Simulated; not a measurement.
Results of a calculation; reference values are marked as such.
Species: Sg II. Configuration: [Rn] 5f11 6d5 7s2 7p1 (not the ground configuration).

Code: a radial shooting solver on a logarithmic mesh with Libxc functionals. Model: Dirac Kohn-Sham, PBE, spin-unpolarised, spherical densities, finite nucleus; open shells fill j = l - 1/2 first; Fermi nuclear charge, rms radius 5.97 fm (estimated from 0.836 A^(1/3) + 0.57 fm).

Energy parts (eV):
| part | energy |
|---|---|
| total | -1108639.52 |
| kinetic | 1495492.65 |
| electron-nucleus | -2986710.05 |
| Hartree | 399639.46 |
| exchange-correlation | -17061.58 |

Orbitals (lengths in bohr, moments of r in powers of bohr; r(max) is where P^2 peaks):
orbital  occ.  eigenvalue (eV)      <r>    r(max)  small-component weight
1s1/2       2        -165148.3  0.01088  0.006081                1.79e-01
2s1/2       2        -32704.99  0.04470   0.03845                4.35e-02
2p1/2       2        -31773.76  0.03523   0.02596                4.40e-02
2p3/2       4        -23803.58  0.04757   0.03693                3.45e-02
3s1/2       2        -8643.801   0.1176    0.1098                1.52e-02
3p1/2       2        -8198.243   0.1093    0.1004                1.53e-02
3p3/2       4        -6295.799   0.1313    0.1218                1.25e-02
3d3/2       4        -5597.402   0.1122   0.09255                1.24e-02
3d5/2       6        -5250.637   0.1184   0.09794                1.17e-02
4s1/2       2        -2408.829   0.2528    0.2431                5.83e-03
4p1/2       2        -2195.673   0.2488    0.2377                5.74e-03
4p3/2       4        -1665.731   0.2897    0.2774                4.67e-03
4d3/2       4        -1332.034   0.2820    0.2635                4.44e-03
4d5/2       6        -1241.692   0.2933    0.2741                4.20e-03
4f5/2       6        -802.6173   0.2736    0.2261                3.86e-03
4f7/2       8        -776.6793   0.2790    0.2306                3.76e-03
5s1/2       2        -608.8625   0.5058    0.4887                2.12e-03
5p1/2       2        -516.9002   0.5169    0.4955                2.02e-03
5p3/2       4        -371.5185   0.5990    0.5717                1.60e-03
5d3/2       4        -236.7632   0.6413    0.5965                1.37e-03
5d5/2       6        -215.3464   0.6671    0.6190                1.28e-03
5f5/2       6         -60.0697   0.8110    0.6867                8.66e-04
5f7/2       5         -55.9961   0.8297    0.6998                8.33e-04
6s1/2       2        -113.8204    1.054    0.9854                5.99e-04
6p1/2       2         -82.5653    1.137     1.044                5.15e-04
6p3/2       4         -53.9973    1.363     1.233                3.61e-04
6d3/2       4         -18.5612    1.816     1.511                2.00e-04
6d5/2       1         -16.2461    1.932     1.594                1.76e-04
7s1/2       2         -16.7604    2.584     2.286                9.96e-05
7p1/2       1         -10.3199    3.112     2.673                6.64e-05
7p3/2       0          -7.4011    3.839     3.294                4.31e-05

The highest occupied level is 7p1/2 at -10.320 eV. The density falls to 0.001 e/bohr^3 at r = 4.50 bohr.

The calculation behind this took 0.21 s of wall time on one thread of Arm Neoverse V2. The host was shared with other jobs.
